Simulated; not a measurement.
Pr47+, 12 electrons, occupied as [Ne] 3s1.75 4s0.25 (fractional occupations, a model configuration). Calculated with a radial shooting solver on a logarithmic mesh with Libxc functionals: Dirac Kohn-Sham, PBE, spin-unpolarised, spherical densities, finite nucleus; Fermi nuclear charge, rms radius 4.8919 fm.

Spin-orbit splittings of the eigenvalues, e(l+1/2) - e(l-1/2), with zeta = 2 splitting/(2l+1) and mean radii in bohr:

| shell | occ. | splitting (eV) | zeta (eV) | <r> j=l-1/2 | <r> j=l+1/2 |
|---|---|---|---|---|---|
| 2p | 6 | 500.1 | 333.4 | 0.08446 | 0.09046 |
| 3p | 0 | 131.6 | 87.70 | 0.2290 | 0.2378 |
| 3d | 0 | 32.18 | 12.87 | 0.2048 | 0.2076 |
| 4f | 0 | 5.455 | 1.559 | 0.3685 | 0.3702 |

Time and hardware: the run behind this took 0.09 s of wall time on one thread (processor not recorded).
